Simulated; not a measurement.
Input:

Input:
```yaml
crystal:
  periodic: [false, false, false]
  atoms:
    - {symbol: C, position_ang: [-1.75786059, -0.12937780, 0.05453946]}
    - {symbol: Te, position_ang: [0.32399535, 0.01829104, -0.00811740]}
    - {symbol: H, position_ang: [-2.14767649, -0.83792228, -0.67194852]}
    - {symbol: H, position_ang: [-2.13830036, -0.23195878, 1.06771231]}
    - {symbol: H, position_ang: [-2.01461791, 0.89501381, -0.30089565]}
basis:
  gaussian:
    orbitals: def2-TZVPD
hamiltonian:
  xc: {name: B97M-V}
total_charge: 1
output: {forces: true}
```

Problem. What final total energy does it print?

Solution. -307.56859 Eh (B97M-V/def2-TZVPD). The basis has 123 functions.
